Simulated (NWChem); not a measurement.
```json
[
 {"": "A", "SMILES": "CN=C", "formula": "C2H5N", "geometry optimised at": "PBE0/def2-SVP"},
 {"": "B", "SMILES": "C(C)C#N", "formula": "C3H5N", "geometry optimised at": "PBE0/def2-SVP"},
 {"": "C", "SMILES": "C1CCC1=C", "formula": "C5H8", "geometry optimised at": "PBE0/def2-SVP"},
 {"": "D", "SMILES": "C1COC1", "formula": "C3H6O", "geometry optimised at": "PBE0/def2-SVP"}
]
```

Task: Rank by dipole moment, lowest first, as NWChem gives it at B3LYP/def2-SVP. Flexible species stand in one conformer each, which need not be the lowest.

Result: C (0.53 D), A (1.35 D), D (1.89 D), B (3.83 D)
